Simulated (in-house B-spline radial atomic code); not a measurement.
**RPA and G0W0 on PBE: the nobelium ion No⁺**

Configuration [Rn] 5f14 7s1, highest spin, mean-field start PBE. Computed with a B-spline radial code for spherical atoms: all electrons, scalar-relativistic (spin-free one-electron X2C), finite nucleus, each spin shell either full or empty, empty states to l = 9 with an (l + 1/2)⁻⁴ tail; G0W0 by contour deformation at full frequency.

Without the two-electron picture change, the correlation of inner shells comes somewhat too large for so heavy an element.

RPA overbinds a lone outer s electron by self-correlation, and G0W0 tends to as well.

Command:
```bash
python run_gw.py task.json out
```
Settings (radii: box in bohr, nucleus in fm):
```
Z                        102
electrons                101
configuration            [Rn] 5f14 7s1
hamiltonian              x2c
method                   pbe,pbe
lmax                     9
rms_radius               5.89892
spin_polarised           True
box_radius               23.78
intervals                69
ion_configuration        [Rn] 5f14
```

Cost of the run: 37 s on 1 thread of Arm Neoverse N1, with other jobs on the host.

Energies (hartree):

```json
{"term": "mean-field total", "value": "-36600.84967"}
{"term": "Hartree-Fock functional on these orbitals", "value": "-36588.74557"}
{"term": "direct second order", "value": "-11.715"}
{"term": "second-order exchange", "value": "2.7952"}
{"term": "SOSEX correction", "value": "2.5709"}
```

(1) What is the RPA correlation energy, and what remains with SOSEX?

Quasi-particle levels (eV):

```csv
level,occupied,mean field,Σx - vxc,Σc,QP weight,G0W0
7s up,yes,-10.049,-1.91,?,?,?
7s down,no,-9.204,4.55,-2.22,0.870,-6.877
```

G0W0 = mean field + (Σx - vxc) + Σc, with Σc (partial-wave tail included) taken at the quasi-particle energy. Only the outer levels were computed. Levels of low weight are left out.

(2) Where does G0W0 put 7s up?

(3) What does it cost to remove one electron (to [Rn] 5f14) by differences of total energies, each species on its own start (correlation terms add to the Hartree-Fock functional)?

Answers

(1) RPA gives -9.9103 hartree (-2.67 eV per electron); RPA + SOSEX gives -7.3395, and the second-order doubles -8.9195 hartree (no singles). SOSEX takes back 26 % of the RPA value.

(2) At -13.234 eV, with Σc = -1.28 eV and a quasi-particle weight of 0.911. The tabulated removal energy is 12.93 ± 0.04 eV (NIST, tabulated theory); the calculation leaves out spin-orbit coupling, Breit and QED terms, and what these don't explain is the method's own error.

(3) PBE 13.028 eV, Hartree-Fock functional 11.649 eV, + RPA 13.216 eV, + RPA + SOSEX 12.683 eV, + second order 14.252 eV. Tabulated: 12.93 ± 0.04 eV (NIST, tabulated theory); the calculation leaves out spin-orbit coupling, Breit and QED terms, and what these don't explain is the method's own error.
